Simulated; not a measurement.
A set of 12 reactions (ligand exchange), with CCSD(T)/CBS values in kJ/mol:

| reaction | ΔE |
| --- | --- |
| `[Cl][Zr]([Cl])([Cl])[Cl]` + CH₃NH₂ → `C[NH][Zr]([Cl])([Cl])[Cl]` + HCl | 73.8 |
| `BN1[SiH2][SiH]1Cl` + NH₃ → `BN` + `Cl[SiH]1N[SiH2]1` | -27.9 |
| `[NH2][GeH2][SiH2]O` + `CC(=N)O` → `CC(=N)O[SiH2]O` + `[NH2][GeH3]` | -102.1 |
| `C[O][Al]([F])[SH]` + `BN` → `B[NH][Al]([F])[SH]` + CH₃OH | 61.3 |
| `C[NH][SnH]([Cl])[O]C` + CH₃OH → `C[O][SnH]([Cl])[O]C` + CH₃NH₂ | -23.3 |
| `C=N[Si](N)(N)F` + NH₃ → `N[Si](N)(N)F` + `C=N` | -11.9 |
| `SC[SiH]1CN1` + H–F → `F[SiH]1CN1` + CH₃SH | -128.1 |
| `C[SiH](N)CS` + NH₃ → `C[SiH](N)N` + CH₃SH | -56.7 |
| `CB(F)F` + HBr → `FB(F)Br` + CH₄ | -54.4 |
| `O[SiH]([SiH3])[GaH2]` + `BO` → `BO[SiH](O)[SiH3]` + `[GaH3]` | -86.5 |
| `C[SiH](S)O[SiH3]` + `[CH3][AlH][OH]` → `[CH3][AlH][O][SiH3]` + `C[SiH](O)S` | -4.2 |
| `[CH3][Cd][NH2]` + H–F → `[CH3][Cd][F]` + NH₃ | -62.4 |

Calculated with an electronic-structure code (gas phase, PBE0-D4/def2-TZVP geometries, no zero-point term in ΔE). CCSD(T)/CBS is the MP2 limit (def2-TZVPP, def2-QZVPP) plus CCSD(T) − MP2 in def2-TZVPP, frozen cores. This one scheme is used for every species. Functionals use def2-TZVPP. B3LYP here is the variant with VWN-RPA as its local correlation; programs differ in this. def2 core potentials past Kr. For Br, Cd, Ga, Ge, Sn, Zr outer-core shells are correlated without core-valence functions, which leaves a few kJ/mol of doubt a bond. Scalar relativity is left out up to krypton. One conformer a species, not always the lowest. Close contacts that the SMILES don't draw, and that count in the energies: H···Al 2.02 Å in `B[NH][Al]([F])[SH]`.

(1) Give the mean, mean absolute and largest difference (level minus CCSD(T)/CBS, kJ/mol) for: PBE-D4, PBE0-D4, B3LYP-D4, B2PLYP, PBE, r2SCAN, B3LYP, HF/def2-TZVPP, MP2/def2-TZVPP, SCS-MP2/def2-TZVPP, MP2/def2-QZVPP, SCS-MP2/def2-QZVPP, HF/CBS(def2), CCSD/CBS(def2). (Estimate.)

The largest T1 diagnostic in the set is 0.015, for `[Cl][Zr]([Cl])([Cl])[Cl]` (customary mark 0.02).

CCSD(T)/CBS is a level of theory with its own doubt, and the functionals carry their triple-zeta basis error, so these figures describe this set and don't rank the functionals.

Results:

(1) The calculation gave: 
```tsv
level	mean	mean absolute	largest
PBE-D4	4.7	7.1	26.3
PBE0-D4	3.0	4.6	16.0
B3LYP-D4	-0.2	3.5	12.3
B2PLYP	-2.4	5.1	-14.0
PBE	3.1	6.9	27.1
r2SCAN	-1.6	4.8	-11.8
B3LYP	-2.8	7.9	-20.5
HF/def2-TZVPP	-9.5	16.4	-38.5
MP2/def2-TZVPP	0.2	4.0	12.5
SCS-MP2/def2-TZVPP	-2.3	4.6	-11.2
MP2/def2-QZVPP	0.0	3.1	8.9
SCS-MP2/def2-QZVPP	-2.5	4.0	-10.7
HF/CBS(def2)	-10.6	17.7	-40.7
CCSD/CBS(def2)	-1.4	2.4	-6.3
```

Wall-clock times of runs on species here (2 to 14 atoms): PBE-D4/def2-TZVPP single point (40 runs), 0.2 to 11 s each on 2 to 4 threads, plus one NVIDIA H100 GPU for 4 of the runs; B3LYP-D4/def2-TZVPP single point (40 runs), 0.25 to 13 s each on 2 to 4 threads, plus one NVIDIA H100 GPU for 4 of the runs; PBE0-D4/def2-TZVP relaxation (40 runs), 0.65 s to 6.5 min each on 2 to 4 threads, plus one NVIDIA H100 GPU for 5 of the runs; PBE0-D4/def2-TZVP vibrational analysis (30 runs), 1.2 s to 3.6 min each on 2 to 4 threads, plus one NVIDIA H100 GPU for one of the runs. They ran on various AMD EPYC, Arm Neoverse and Intel Xeon processors (where recorded). Some hosts and some GPUs were shared, so the times are rough. The program was a development build.
